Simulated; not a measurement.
Consider the redistribution: `BOC=N` + `N[SiH2][AlH2]` → `B[SiH2]N` + `N=C[O][AlH2]`.

Program: an electronic-structure code. Geometries: PBE0-D4/def2-TZVP. ΔE: electronic, gas phase. CCSD(T)/CBS adds triple-zeta CCSD(T) − MP2 to the extrapolated MP2 energy (def2 sets, frozen cores). Functionals use def2-TZVPP. One conformer a species, not always the lowest.

```csv
level,ΔE (eV)
LDA (SPW92),0.26
BLYP-D4,0.08
```

Task: What does CCSD(T)/CBS give? (An estimate is asked.)

Result: the program gave: +0.08 eV. The listed levels differ from it by 0.18, 0.00 eV.

Largest T1 diagnostic among the species: 0.015.

At CCSD(T), def2-SVP lies +0.15 eV from the extrapolated value and def2-TZVPP +0.02 eV. Leaving LDA and LC-ωPBE aside and taking each functional with its dispersion term where it has one, the values, not all of them listed here, spread over 0.15 eV, from B97M-V to PBE-D4. LDA lies +0.07 eV from PBE without D4.

CCSD(T)/CBS has its own doubt, a few kJ/mol and more with outer-core shells, so smaller differences from it don't rank the levels.

Wall times of runs on species here (8 to 9 atoms): BLYP-D4/def2-TZVPP single point (4 runs), 1.6 to 2.2 s each; PBE0-D4/def2-TZVP vibrational analysis (4 runs), 69 to 99 s each. They ran on 2 threads of AMD EPYC 7B13 or Arm Neoverse V1. The hosts were shared with other jobs. The program was a development build.
